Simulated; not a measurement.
A set of 12 reactions (hydrolysis), with CCSD(T)/CBS values in kJ/mol:

```json
{"reaction": "`C[SiH2]BCl` + H₂O → `OBCl` + `C[SiH3]`", "ΔE": "-160.6"}
{"reaction": "`F[SiH](Cl)[O][GeH3]` + H₂O → `O[SiH](F)[O][GeH3]` + HCl", "ΔE": "-7.1"}
{"reaction": "`C[O][SnH2][NH2]` + H₂O → `[NH2][SnH2][OH]` + CH₃OH", "ΔE": "7.4"}
{"reaction": "`[F][Zn][CH2][SiH3]` + H₂O → `O[CH2][Zn][F]` + SiH₄", "ΔE": "137.0"}
{"reaction": "`[Se]=CBr` + H₂O → `OC=[Se]` + HBr", "ΔE": "-6.4"}
{"reaction": "`C/C=C/N` + H₂O → `C/C=C/O` + NH₃", "ΔE": "15.5"}
{"reaction": "`C[CH](C)[Ga]([OH])[SH]` + H₂O → `[OH][Ga]([OH])[SH]` + `CCC`", "ΔE": "-66.5"}
{"reaction": "`OB/C=[N]/[GeH3]` + H₂O → `OBO` + `C=[N][GeH3]`", "ΔE": "-126.9"}
{"reaction": "`[NH2][GeH2][CH2]Cl` + H₂O → `[NH2][GeH2][CH2]O` + HCl", "ΔE": "35.2"}
{"reaction": "`[CH3][Zn][CH2]S` + H₂O → `[CH3][Zn][CH2]O` + H₂S", "ΔE": "73.6"}
{"reaction": "`O[CH2][Ga]([F])[Cl]` + H₂O → `[OH][Ga]([F])[Cl]` + CH₃OH", "ΔE": "-62.2"}
{"reaction": "`C[O][SnH2][NH2]` + H₂O → `C[O][SnH2][OH]` + NH₃", "ΔE": "-19.5"}
```

Computed with an electronic-structure code on PBE0-D4/def2-TZVP structures; ΔE is electronic, products minus reactants. CCSD(T)/CBS adds triple-zeta CCSD(T) − MP2 to the extrapolated MP2 energy (def2 sets, frozen cores). This one scheme is used for every species. Double bonds are as drawn, so ΔE can hold a change between cis and trans. Functionals use def2-TZVPP. B3LYP here is the variant with VWN-RPA as its local correlation; programs differ in this. Elements past krypton have def2 core potentials. For Br, Ga, Ge, Se, Sn outer-core shells are correlated without core-valence functions, which leaves a few kJ/mol of doubt a bond. Scalar relativity is left out up to krypton. Each species was taken in one conformer, which may not be the lowest.

Give the mean, mean absolute and largest difference (level minus CCSD(T)/CBS, kJ/mol) for: PBE-D4, B3LYP-D4, ωB97X-V, ωB97M-V, B3LYP, MP2/def2-TZVPP, SCS-MP2/def2-TZVPP, CCSD/def2-TZVPP, HF/def2-QZVPP, MP2/def2-QZVPP, SCS-MP2/def2-QZVPP, HF/CBS(def2), MP2/CBS(def2), CCSD/CBS(def2). (Best estimate.)

Computed: 
```
             level   mean  mean absolute  largest
            PBE-D4   -3.5            6.6    -19.9
          B3LYP-D4   -7.1            7.4    -19.7
           ωB97X-V   -8.4            8.4    -19.0
           ωB97M-V   -6.8            6.8    -16.2
             B3LYP  -12.3           12.3    -25.5
    MP2/def2-TZVPP   -1.3            4.3    -10.0
SCS-MP2/def2-TZVPP   -5.5            5.9    -14.7
   CCSD/def2-TZVPP   -6.4            6.4    -12.0
     HF/def2-QZVPP  -17.5           17.5    -38.6
    MP2/def2-QZVPP    1.5            4.4      8.7
SCS-MP2/def2-QZVPP   -2.9            4.1    -10.9
      HF/CBS(def2)  -17.5           17.5    -38.7
     MP2/CBS(def2)    3.6            4.8     10.6
    CCSD/CBS(def2)   -1.6            1.6     -3.7
```

The largest T1 diagnostic in the set is 0.017, for `OC=[Se]` (customary mark 0.02).

CCSD(T)/CBS is a level of theory with its own doubt, and the functionals carry their triple-zeta basis error, so these figures describe this set and don't rank the functionals.

Wall-clock times of runs on species here (2 to 15 atoms): PBE-D4/def2-TZVPP single point (33 runs), 0.2 to 10 s each on 2 to 4 threads, plus one NVIDIA H100 GPU for one of the runs; B3LYP-D4/def2-TZVPP single point (33 runs), 0.25 to 18 s each on 2 to 4 threads, plus one NVIDIA H100 GPU for one of the runs; wB97X-V/def2-TZVPP single point (33 runs), 0.45 to 16 s each on 2 to 4 threads, plus one NVIDIA H100 GPU for one of the runs; CCSD(T)/def2-QZVPP single point (10 runs), 0.95 s to 4.8 min each on 2 threads, plus one NVIDIA H100 GPU for 2 of the runs; PBE0-D4/def2-TZVP relaxation (33 runs), 0.6 s to 3.9 min each on 2 to 4 threads, plus one NVIDIA H100 GPU for 2 of the runs; PBE0-D4/def2-TZVP vibrational analysis (23 runs), 0.8 s to 4.5 min each on 2 to 4 threads. They ran on various AMD EPYC, Arm Neoverse and Intel Xeon processors (where recorded). Some hosts and some GPUs were shared with other jobs. The program was a development build.
